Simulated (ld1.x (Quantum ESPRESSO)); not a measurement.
**BLYP PAW dataset for N, scalar-relativistic all-electron reference.**

```json
{"Element": "nitrogen (N)", "Generator": "ld1.x (Quantum ESPRESSO) 7.5", "Type": "PAW", "Functional": "BLYP", "Relativity": "scalar-relativistic", "Frozen core": "[He]", "Valence charge": "5", "Reference configuration": "2s1.5 2p3.5", "Partial waves": "2s (bound): rcut 0.95, rcutus 1.25 bohr; 2s channel at 0.75 Ry: rcut 0.95, rcutus 1.25 bohr; 2p (bound): rcut 1.15, rcutus 1.40 bohr; 2p channel at 1 Ry: rcut 1.15, rcutus 1.40 bohr", "Local potential": "all-electron potential smoothed inside 0.95 bohr (lloc = -1)", "Core correction": "Bessel-smoothed model core inside 1.25 bohr", "Augmentation charge": "BESSEL, radius 0.75 bohr"}
```

All-electron outer shells of the reference configuration (BLYP, scalar-relativistic, ld1.x):

| shell | level (eV) | outermost node (bohr) | outermost maximum (bohr) |
| --- | --- | --- | --- |
| 1s | -385.76 | – | 0.15 |
| 2s | -18.67 | 0.32 | 1.00 |
| 2p | -7.27 | – | 0.97 |

Results:

```json
{"Cutoffs needed": "35 Ry and 45 Ry (the cutoffs (Ry, on a coarse ladder) from which the occupation-weighted sum of valence levels, in a spherical-Bessel basis at the reference potential, stays within 10 and 1 mRy of its value at 400 Ry)", "Ghost test": "no extra level below or beside the all-electron valence levels (s, p, d, f tested) (spherical-Bessel basis up to 400 Ry, 20 bohr box)", "Configuration tests": "test run stopped at test 3 of 7 (negative rho)", "Lowest eigenvalue of the overlap operator": "0.54 (s channel)"}
```

Generation and tests took about 3.8 s on one core of a shared server CPU.
